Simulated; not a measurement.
Geometry (Å), basis def2-TZVP:
```xyz
4

Bi     0.02688    -0.00691    -0.00047
F     -1.82723    -1.23327     0.05722
F     -0.02869     2.13455     0.60234
F      1.93895    -0.92746    -0.66287
```

Output of a run of the program:

```
WARN dft: RAYON_NUM_THREADS=1 ignored (pool sized by the plan → 1); use --threads N
Functional definition: B3LYP
integrals: 0.05 GiB planned
873 factors; their error is unknown
mean field: 0.64 GiB planned
mean field evaluation 1: about -13989.2287 eV, gradient 4.2e1 eV
mean field evaluation 2: about -13958.9924 eV, gradient 1.0e2 eV
mean field evaluation 4: about -13995.1979 eV, gradient 1.2e0 eV
mean field evaluation 8: about -13995.2909 eV, gradient 1.8e-1 eV
mean field evaluation 16: about -13995.2909 eV, gradient 1.2e-4 eV
mean field -13995.29091292 eV, -514.3174547009 hartree, gradient 4.6e-5 eV, S^2 2.021870; 4 other end points of the search recorded, 0 dependent functions left out
the calculation of the forces begins
reference -13995.29112049 eV, -514.3174623289 hartree; 26, 24 occupied and 117, 119 virtual orbitals, 873 factors
relax step   1: F+E_penalty+E_count = -13995.38564790 eV  Δ(F+E_penalty+E_count) = +0.000e0 eV  max|allowed force component| = 1.488e0 eV/Å  Δτ_max = 0.0000 Å  (68 SCF iters, accepted)
these checks for a lower state are left out or cut short: starts, cluster_reference, orbital_swaps, neighbouring_geometries, increment
integrals: 0.05 GiB planned
873 factors; their error is unknown
mean field: 0.66 GiB planned
mean field evaluation 32: about -13995.6311 eV, gradient 2.2e-1 eV
mean field -13995.63112158 eV, -514.3299571385 hartree, gradient 1.2e-5 eV, S^2 2.010496; 0 other end points of the search recorded, 0 dependent functions left out
the calculation of the forces begins
reference -13995.63133421 eV, -514.3299649525 hartree; 26, 24 occupied and 117, 119 virtual orbitals, 873 factors
relax step   2: F+E_penalty+E_count = -13995.72945089 eV  Δ(F+E_penalty+E_count) = -3.438e-1 eV  max|allowed force component| = 7.340e-1 eV/Å  Δτ_max = 0.1941 Å  (40 SCF iters, accepted)
these checks for a lower state are left out or cut short: starts, cluster_reference, orbital_swaps, neighbouring_geometries, increment
integrals: 0.05 GiB planned
873 factors; their error is unknown
mean field: 0.66 GiB planned
mean field -13995.68099065 eV, -514.3317897929 hartree, gradient 6.6e-6 eV, S^2 2.012574; 0 other end points of the search recorded, 0 dependent functions left out
the calculation of the forces begins
reference -13995.68120190 eV, -514.3317975563 hartree; 26, 24 occupied and 117, 119 virtual orbitals, 873 factors
relax step   3: F+E_penalty+E_count = -13995.77838843 eV  Δ(F+E_penalty+E_count) = -4.894e-2 eV  max|allowed force component| = 2.230e-2 eV/Å  Δτ_max = 0.0462 Å  (37 SCF iters, accepted)
these checks for a lower state are left out or cut short: starts, cluster_reference, orbital_swaps, neighbouring_geometries, increment
integrals: 0.05 GiB planned
873 factors; their error is unknown
mean field: 0.66 GiB planned
mean field -13995.68101080 eV, -514.3317905335 hartree, gradient 1.2e-5 eV, S^2 2.012507; 0 other end points of the search recorded, 0 dependent functions left out
the calculation of the forces begins
reference -13995.68122209 eV, -514.3317982983 hartree; 26, 24 occupied and 117, 119 virtual orbitals, 873 factors
relax step   4: F+E_penalty+E_count = -13995.77843595 eV  Δ(F+E_penalty+E_count) = -4.752e-5 eV  max|allowed force component| = 1.757e-3 eV/Å  Δτ_max = 0.0017 Å  (41 SCF iters, accepted)
integrals: 0.05 GiB planned
873 factors; their error is unknown
mean field: 0.66 GiB planned
mean field evaluation 64: about -13995.5961 eV, gradient 5.7e-2 eV
mean field -13995.68101080 eV, -514.3317905335 hartree, gradient 1.2e-5 eV, S^2 2.012507; 1 other end points of the search recorded, 0 dependent functions left out
the calculation of the forces begins
reference -13995.68122209 eV, -514.3317982983 hartree; 26, 24 occupied and 117, 119 virtual orbitals, 873 factors
Total energy: -13995.77864724 eV, -514.3353786065 hartree
Atom 0 at     0.026971    -0.007343    -0.000581 Å, force     0.000082     0.000509     0.000123 eV/Å
Atom 1 at    -1.704180    -1.150469     0.053778 Å, force    -0.000659     0.000320     0.000229 eV/Å
Atom 2 at    -0.025180     1.990109     0.561722 Å, force     0.000328    -0.001757    -0.000555 eV/Å
Atom 3 at     1.812299    -0.865385    -0.618700 Å, force     0.000249     0.000928     0.000203 eV/Å
Dipole moment:    -0.000799     0.001439     0.000568 e Å
```

Problem. Write an input that produces this run.

Solution. S^2 near 2 and the 26, 24 occupied orbitals mark a triplet. This planar triplet is an excited state of BiF₃, whose ground state is a pyramidal closed-shell singlet. Several inputs could match; the one computed here: 
Input:
```yaml
crystal:
  periodic: [false, false, false]
  atoms:
    - {symbol: Bi, position_ang: [0.02688326, -0.00691284, -0.00046544]}
    - {symbol: F, position_ang: [-1.82723431, -1.23326718, 0.05722377]}
    - {symbol: F, position_ang: [-0.02869095, 2.13455037, 0.60233548]}
    - {symbol: F, position_ang: [1.93895124, -0.92745808, -0.66287481]}
basis:
  gaussian:
    orbitals: def2-TZVP
hamiltonian:
  xc: b3lyp
  dispersion: d3bj
magnetization: {spin_polarized: true, initial_magnetization: 2}
relax: {f_tol: 0.002, max_steps: 150}
```
